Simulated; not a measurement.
Species: neutral praseodymium. Configuration: [Xe] 4f3 6s2 (the NIST ground configuration).

Method: scalar-relativistic Kohn-Sham, PBE, spin-polarised, spherical densities, point nucleus; open shells are filled with parallel spins first (spin-orbit coupling, left out, can overturn this in heavy ions); computed with a radial shooting solver on a logarithmic mesh with Libxc functionals.

Energy parts (hartree):
total: -9237.3800
kinetic: 9811.3591
electron-nucleus: -22412.1218
Hartree: 3579.2054
exchange-correlation: -215.8227

Orbitals (lengths in bohr, moments of r in powers of bohr):
orbital	occ.	eigenvalue (hartree)	<r>
1s up	1	-1536.753	0.02409
1s down	1	-1536.753	0.02409
2s up	1	-247.2114	0.1031
2s down	1	-247.2113	0.1031
2p up	3	-221.1854	0.09055
2p down	3	-221.1854	0.09055
3s up	1	-53.33324	0.2724
3s down	1	-53.30708	0.2723
3p up	3	-45.09133	0.2705
3p down	3	-45.06528	0.2704
3d up	5	-33.52292	0.2476
3d down	5	-33.50274	0.2474
4s up	1	-10.62326	0.6227
4s down	1	-10.54834	0.6224
4p up	3	-7.93203	0.6597
4p down	3	-7.85615	0.6593
4d up	5	-4.08457	0.7276
4d down	5	-4.00747	0.7274
4f up	3	-0.06780	1.180
4f down	0	-0.00264	1.342
5s up	1	-1.45278	1.503
5s down	1	-1.40095	1.516
5p up	3	-0.80353	1.760
5p down	3	-0.76337	1.781
6s up	1	-0.12938	4.467
6s down	1	-0.12351	4.561

The highest occupied level is 4f up at -1.845 eV. The density falls to 0.001 e/bohr^3 at r = 5.39 bohr. Spin moment in Bohr magnetons: 3. Summed over all electrons, <r^2> = 90.20 bohr^2, which gives a Langevin (diamagnetic) susceptibility term of -71.4 x 10^-6 cm^3/mol.

The calculation behind this took 0.22 s (wall time) on one thread (processor not recorded).
